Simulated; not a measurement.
The same atomization along the group B, Al, Ga, In.

Gas-phase electronic energies from the program, PBE0-D4/def2-TZVP geometries. CCSD(T)/CBS adds triple-zeta CCSD(T) − MP2 to the extrapolated MP2 energy (def2 sets, frozen cores). This one scheme is used for every species, atoms too. DFT in def2-TZVPP. No spin–orbit coupling; open shells (•) take unrestricted orbitals. Spin–orbit coupling would lower the free atoms: a little for Al, B, C, O; clearly for Ga; strongly for In. Elements past krypton have def2 core potentials. For Ga, In outer-core shells are correlated without core-valence functions, so the limit isn't a true one: a few kJ/mol of doubt a bond, and 10 to 20 or more in all where bonds break to atoms. Scalar relativity is left out up to krypton. Each species was taken in one conformer, which may not be the lowest.

| reaction | revPBE-D4 (kJ/mol) | CCSD(T)/CBS(def2) (kJ/mol) |
| --- | --- | --- |
| `COB(OC)OC` → B• + 3 C• + 9 H• + 3 O• | 6567 | 6601 |
| `C[O][Al]([O]C)[O]C` → Al• + 3 C• + 9 H• + 3 O• | 6237 | 6317 |
| `C[O][Ga]([O]C)[O]C` → Ga• + 3 C• + 9 H• + 3 O• | 5956 | 6026 |
| `C[O][In]([O]C)[O]C` → In• + 3 C• + 9 H• + 3 O• | 5763 | 5832 |

Largest T1 diagnostic: 0.018, for Al•.

For atomizations the MP2-based limit and the directly extrapolated one differ by several kJ/mol either way, and by 10 to 25 for some Ge, Se and Sn compounds, so smaller differences from it don't rank the levels.

Wall times of runs on species here (16 atoms): revPBE-D4/def2-TZVPP single point (4 runs), 2.8 to 6.5 s each; PBE0-D4/def2-TZVPP single point (4 runs), 2.3 to 8 s each; CCSD(T)/def2-TZVPP single point (4 runs), 18 to 25 s each; PBE0-D4/def2-TZVP vibrational analysis (4 runs), 2.2 to 3.6 min each. They ran on one NVIDIA H100 GPU, with 2 threads of AMD EPYC 7R13. The hosts and some GPUs were shared, and the program was a development build.
